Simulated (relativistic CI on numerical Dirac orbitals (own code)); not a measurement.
A reference radial Dirac CI calculation of Fr II gave the lowest total energy -24255.82208 Ha in 40 SCF steps, from this input:

```
atom Fr  Z=87  charge=1  electrons=86
nucleus A=223  rms_radius_fm=5.6951
hamiltonian dirac-coulomb  breit=on  qed=on  c_scale=1
orbitals kli  potential=per-configuration
slater_scale 1
correlation none
mixing on
grid step=0.0125 r_max=161.8
scf mixing=0.4 start=green max_iterations=150 tolerance=2e-08 node_fill=0.05
configurations
  [Xe] 4f14 5d10 6s2 6p6
  [Xe] 4f14 5d10 6s2 6p5 6d
  [Xe] 4f14 5d10 6s2 6p5 7s
end
```

One setting was then changed, and the output read:

```
SCF 1: [Xe] 4f14 5d10 6s2 6p6
 iter      energy (Ha)   residual   last orbital (Ha)
    1    -25823.675042   3.02e+00     -1.23166
    2    -25866.293088   1.28e+00     -0.73315
    3    -25870.697833   4.61e-01     -0.66950
    4    -25871.343991   1.04e-01     -0.72994
    5    -25871.351575   5.47e-02     -0.71936
    6    -25871.350831   1.12e-02     -0.70179
    7    -25871.353143   6.94e-04     -0.70534
    8    -25871.353369   6.02e-04     -0.70553
    9    -25871.353271   7.43e-05     -0.70535
   10    -25871.353282   1.15e-06     -0.70538
   11    -25871.353283   6.43e-07     -0.70538
   12    -25871.353283   1.17e-07     -0.70538
   13    -25871.353283   1.78e-09     -0.70538
SCF 2: [Xe] 4f14 5d10 6s2 6p5 6d
 iter      energy (Ha)   residual   last orbital (Ha)
    1    -25823.793142   3.01e+00     -0.41382
    2    -25865.728108   1.28e+00     -0.26234
    3    -25870.134949   4.65e-01     -0.25223
    4    -25870.786270   8.49e-02     -0.26840
    5    -25870.786580   8.31e-02     -0.26826
    6    -25870.791023   5.95e-03     -0.25966
    7    -25870.791487   5.37e-03     -0.25986
    8    -25870.792709   4.44e-04     -0.26035
    9    -25870.792657   1.65e-05     -0.26029
   10    -25870.792655   6.89e-06     -0.26029
   11    -25870.792655   1.79e-07     -0.26029
   12    -25870.792655   1.12e-07     -0.26029
   13    -25870.792655   7.22e-09     -0.26029
SCF 3: [Xe] 4f14 5d10 6s2 6p5 7s
 iter      energy (Ha)   residual   last orbital (Ha)
    1    -25824.148065   3.01e+00     -0.49976
    2    -25865.815201   1.28e+00     -0.37915
    3    -25870.253974   4.60e-01     -0.36384
    4    -25870.897599   9.22e-02     -0.37978
    5    -25870.895234   1.03e-01     -0.38061
    6    -25870.900157   1.36e-02     -0.37015
    7    -25870.902264   4.98e-03     -0.37101
    8    -25870.903288   5.42e-04     -0.37139
    9    -25870.903223   6.31e-05     -0.37133
   10    -25870.903215   9.75e-06     -0.37132
   11    -25870.903214   9.49e-07     -0.37132
   12    -25870.903214   3.65e-07     -0.37132
   13    -25870.903214   6.10e-09     -0.37132
orbital energies (Ha): 5s -9.8834  5p1/2 -7.7336  5p3/2 -5.1470  5d3/2 -2.4118  5d5/2 -2.1373  6s -1.5879  6p1/2 -1.0380  6p3/2 -0.7054
configuration averages (Ha): Dirac-Coulomb, Breit, QED
  6p6                         -25871.353283   53.134884   38.828734
  6p5 6d                      -25870.792655   53.132884   38.828782
  6p5 7s                      -25870.903214   53.133423   38.829726
levels: no., configuration, term, J, E (cm-1), weight
   1 6p6                    1S   0                0.0  1.00
   2 6p5 7s                 3P*  2            68648.6  0.97
   3 6p5 7s                 1P*  1            72639.2  0.60
   4 6p5 6d                 3P*  0            87531.7  1.00
   5 6p5 6d                 3P*  1            90448.3  0.79
   6 6p5 6d                 3F*  4            91644.9  1.00
   7 6p5 6d                 3P*  2            93429.9  0.53
   8 6p5 6d                 3F*  3            94179.9  0.58
   9 6p5 6d                 1D*  2            96455.4  0.44
  10 6p5 6d                 3D*  3            97232.2  0.63
  11 6p5 6d                 1P*  1           110918.7  0.53
  12 6p5 7s                 3P*  0           153266.5  1.00
  13 6p5 7s                 3P*  1           154096.1  0.65
  14 6p5 6d                 3F*  2           176138.0  0.74
lowest total energy -25779.389664 Ha
end: converged
```

(1) Which setting was changed?
A. configuration list
B. speed of light
C. grid step
D. end of the grid

Answers

(1) B. The speed of light × 0.8.
